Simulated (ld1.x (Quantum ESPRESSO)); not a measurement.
LDA (PZ) ultrasoft dataset for Al (Z = 13), non-relativistic all-electron reference.

- Element: Al (Z = 13)
- Generator: ld1.x (Quantum ESPRESSO) 7.5
- Type: ultrasoft
- Functional: LDA (PZ)
- Relativity: non-relativistic
- Frozen core: [He]
- Valence charge: 11
- Reference configuration: 2s2 2p6 3s2 3p1
- Partial waves: 2s (bound): rcut 0.85, rcutus 0.95 bohr; 3s (bound): rcut 0.85, rcutus 0.95 bohr; 2p (bound): rcut 0.95, rcutus 1.00 bohr; 3p (bound): rcut 0.95, rcutus 1.00 bohr
- Local potential: all-electron potential smoothed inside 0.95 bohr (lloc = -1)
- Core correction: Bessel-smoothed model core inside 0.70 bohr
- Augmentation charge: PSQ, inside the norm-conserving radii

All-electron outer shells of the reference configuration (LDA (PZ), non-relativistic, ld1.x):

| shell | level (eV) | outermost node (bohr) | outermost maximum (bohr) |
| --- | --- | --- | --- |
| 2s | -107.05 | 0.17 | 0.50 |
| 2p | -69.75 | – | 0.43 |
| 3s | -7.81 | 0.80 | 2.06 |
| 3p | -2.80 | 0.82 | 2.64 |

What the tests gave:

```json
{
  "Configuration tests": "test run stopped at test 4 of 9 (negative rho)",
  "Lowest eigenvalue of the overlap operator": "-48.13 (s channel); it is negative, so in a basis up to 400 Ry S is not positive definite and the file is unfit for use",
  "Density cutoff estimated by the generator": "324 Ry"
}
```

The ghost test of this file was not conclusive. Its overlap operator is not positive definite in a basis up to 400 Ry (lowest eigenvalue s -48.13), so the file is unfit for use: the generalised eigenproblem breaks down once the basis is large enough, and its test numbers describe a broken file.

Generation and tests took about 1.9 s on one core of a shared server CPU.
